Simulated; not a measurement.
`CCB(Cl)Cl` + HBr → `CCB(Cl)Br` + HCl at 400 K and 1 bar (ligand exchange at a B–Cl bond).

Gas-phase electronic energies from the program, PBE0-D4/def2-TZVP geometries. CCSD(T)/CBS adds triple-zeta CCSD(T) − MP2 to the extrapolated MP2 energy (def2 sets, frozen cores). This one scheme is used for every species. For Br outer-core shells are correlated without core-valence functions, which leaves a few kJ/mol of doubt a bond. Scalar relativity is left out up to krypton. Each species was taken in one conformer, which may not be the lowest.

| species | CCSD(T)/CBS energy (Eh) | H − E (kJ/mol) | S (J/(mol·K)) |
| --- | --- | --- | --- |
| `CCB(Cl)Cl` | -1023.56139 | 219.0 | 376.2 |
| HBr | -2573.91920 | 27.6 | 207.2 |
| `CCB(Cl)Br` | -3137.09686 | 218.2 | 388.1 |
| HCl | -460.38127 | 29.6 | 195.4 |

H − E and S are ideal-gas, rigid-rotor, harmonic terms from PBE0-D4/def2-TZVP, for one conformer and one mirror image of each species. 1 Eh = 2625.50 kJ/mol, R = 8.31446 J/(mol·K).

Question: By hand: ΔE, ΔH, ΔS and ΔG.

Answer: ΔE = (-3137.09686) + (-460.38127) − (-1023.56139) − (-2573.91920) = 0.00246 Eh = 6.5 kJ/mol. Δ(H − E) = 218.2 + 29.6 − 219.0 − 27.6 = 1.2, so ΔH = 7.7 kJ/mol. ΔS = 388.1 + 195.4 − 376.2 − 207.2 = 0.1 J/(mol·K). ΔG = 7.7 − 400 × (0.1)/1000 = 7.7 kJ/mol.

Question: By hand: the equilibrium constant, and the temperature at which ΔG would vanish if ΔH and ΔS stayed fixed.

Answer: log₁₀ K = −ΔG/(RT ln 10) = -1.0. ΔG = 0 at ΔH/ΔS = 77000 K, far beyond where these terms or the molecules hold.

The number of gas molecules stays the same, so ΔS is small and ΔH decides. A doubt of 5 kJ/mol in ΔE shifts log₁₀ K by 0.7 here. Other conformers and mirror images would add mixing entropy, several J/(mol·K) or more a flexible species. Modes under 60 cm⁻¹, often nearly free rotors, make the harmonic entropy too high. These are equilibria of isolated gas molecules and say nothing of rates. Largest T1 diagnostic: 0.010 (customary marks: 0.02 for closed shells, 0.045 for open ones).

Wall-clock times of runs on species here (2 to 10 atoms): PBE0-D4/def2-TZVP relaxation (4 runs), 0.65 to 33 s each; PBE0-D4/def2-TZVP vibrational analysis (4 runs), 1.5 s to 2.9 min each. They ran on 2 to 4 threads of AMD EPYC 7R13 or Arm Neoverse V1 (where recorded). Some hosts were shared, and the program was a development build.
